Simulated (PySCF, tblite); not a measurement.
Isomers of C5H7N3, one GFN2-xTB conformer each. Single-point energies are computed at PBE0/pcSseg-1 (PySCF, gas phase, no added dispersion term), electronic only.

| SMILES | GFN2-xTB relative energy (kJ/mol) |
| --- | --- |
| C=Cn1ncnc1C | 0.0 |
| CCc1cnnnc1 | 123.9 |

Conformers: `[CH2:1]=[CH:2][n:3]1[n:4][cH:5][n:6][c:7]1[CH3:8]` with C1–C2–N3–N4 0°; `[CH3:1][CH2:2][c:3]1[cH:4][n:5][n:6][n:7][cH:8]1` with C1–C2–C3–C4 -89°.

Problem. What does PBE0/pcSseg-1 give for the same structures?

Solution. 
| SMILES | PBE0/pcSseg-1 E (Eh) | PBE0/pcSseg-1 (kJ/mol) | GFN2-xTB (kJ/mol) | point group |
| --- | --- | --- | --- | --- |
| C=Cn1ncnc1C | -358.51289 | 0.0 | 0.0 | Cs |
| CCc1cnnnc1 | -358.46509 | 125.5 | 123.9 | Cs |

Both levels put the same isomer lowest. As drawn, the lower has a C=C bond outside aromatic rings, which the higher lacks.

Problem. Which frontier levels, dipoles and rotational constants go with these structures?

Solution. 
```csv
SMILES,"HOMO (eV, PBE0/pcSseg-1)",LUMO (eV),dipole (D),"A, B, C (MHz)"
C=Cn1ncnc1C,-7.12,-0.96,2.89,"3555, 2101, 1332"
CCc1cnnnc1,-7.02,-1.69,5.90,"4992, 1531, 1295"
```

Problem. What happens when harmonic zero-point energies from GFN2-xTB frequencies are added?

Solution. 
| SMILES | ZPE (kJ/mol) | electronic (kJ/mol) | with ZPE (kJ/mol) |
| --- | --- | --- | --- |
| C=Cn1ncnc1C | 307.4 | 0.0 | 0.0 |
| CCc1cnnnc1 | 306.8 | 125.5 | 124.9 |

The zero-point energies span 0.6 kJ/mol. The order is unchanged.

Wall-clock times with 15 atoms in the input, where recorded: PBE0/pcSseg-1 NMR shielding in PySCF (2 runs), 20 to 21 s each. They ran on one thread of Arm Neoverse V1 (where recorded). The times give a sense of scale. Some hosts were shared with other jobs, which can slow a run.
